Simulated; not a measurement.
Input:

```yaml
crystal:
  periodic: [false, false, false]
  atoms:
    - { symbol: C, position_ang: [1.672, -2.1533, -0.9859] }
    - { symbol: O, position_ang: [0.5785, -1.1689, -0.8835] }
    - { symbol: C, position_ang: [1.0863, 0.0685, -0.4748] }
    - { symbol: Al, position_ang: [-0.3025, 1.3657, -0.2203] }
    - { symbol: "N", position_ang: [-0.4257, 2.9662, -1.2471] }
    - { symbol: B, position_ang: [-1.8766, 0.9422, 1.1299] }
    - { symbol: Al, position_ang: [-1.7681, -0.8364, 2.2016] }
    - { symbol: H, position_ang: [2.4192, -1.7679, -1.7535] }
    - { symbol: H, position_ang: [2.1099, -2.2792, 0.0296] }
    - { symbol: H, position_ang: [-0.16202, -1.76533, -1.15917] }
    - { symbol: H, position_ang: [1.6215, -0.0261, 0.5438] }
    - { symbol: H, position_ang: [1.8264, 0.4974, -1.2095] }
    - { symbol: H, position_ang: [-1.3839, 3.002, -1.7624] }
    - { symbol: H, position_ang: [-0.4944, 3.7691, -0.5232] }
    - { symbol: H, position_ang: [-2.7731, 1.665, 1.2919] }
    - { symbol: H, position_ang: [-2.939, -1.1605, 3.2642] }
    - { symbol: H, position_ang: [-0.5652, -1.8168, 1.9643] }
magnetization:
  spin_polarized: true
basis:
  gaussian: { orbitals: "6-31G" }
hamiltonian:
  xc: pbe
  dispersion: d4
relax:
  f_tol: 0.02
  max_steps: 50
```

Run as:

```bash
$ dft run input.yaml --threads 2 --pin off --max-ram 3072MiB --backend cpu --events-out ev --progress --plain --runs-dir out
```

Hardware: 2 threads of Intel(R) Xeon(R) 6975P-C (Granite Rapids), with other jobs on the host.

Problem. Roughly how long does this run take, and how much memory?

Solution. 2.9 min, with a peak of 0.25 GiB, for 50 ionic steps.
